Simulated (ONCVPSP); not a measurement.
**Am (Z = 95): ONCV pseudisation with LDA (Perdew-Wang 92), scalar-relativistic reference atom.**

| Quantity | Value |
| --- | --- |
| Element | Am (Z = 95) |
| Generator | ONCVPSP 4.0.1 |
| Type | optimised norm-conserving Vanderbilt (ONCV) |
| Functional | LDA (Perdew-Wang 92) |
| Relativity | scalar-relativistic |
| Frozen core | [Xe] 4f14 5d10 5f6 |
| Valence charge | 11 |
| Reference configuration | 6s2 6p6 6d1 (charge +2) |
| Partial waves | 6s: rc 2.15 bohr, ncon 4, nbas 8, qcut 6.9 1/bohr, 1 projector; 6p: rc 2.65 bohr, ncon 3, nbas 6, qcut 6.1 1/bohr, 2 projectors, debl 1.2 Ha; 6d: rc 3.00 bohr, ncon 4, nbas 9, qcut 6.3 1/bohr, 3 projectors, debl 2.8 Ha |
| Local potential | polynomial inside 1.70 bohr (lpopt 5, dvloc0 1 Ha) |
| Core correction | polynomial model core, fcfact 0.15 |

In the p channel the program set the typed energies aside and used -1.442, 0.050 Ha.

Poles of the logarithmic derivatives, all-electron (AE) and pseudo (PS). s: poles at -2.2, 3.8 (AE) and -2.2, 0.8, 4.0 (PS) Ha. p: poles at -1.2, 2.4 (AE) and -1.2, 2.4, 4.7 (PS) Ha. d: poles at -0.1, 2.7 (AE) and -0.1, 2.7 (PS) Ha. Test radii: s 2.18, p 2.69, d 3.04 bohr.

* Cutoffs needed: 15 Ha and 17 Ha (the cutoffs (Ha) at which the residual kinetic energy of the hardest occupied pseudo-wave falls to 1 and 0.1 mHa per electron)
* Ghost test: no bound ghost flagged; no localised positive-energy state flagged
* Largest excitation error: +495 meV (all-electron minus pseudo) for 6s2 6p6 6d1 7s2, out of 4 test configurations
* rms error of d²Exc/dni dnj: 10.32 mHa without and 9.93 mHa with the model core

Cost: the ONCVPSP run behind this needed 5.7 s (wall time) on one thread (processor not recorded).
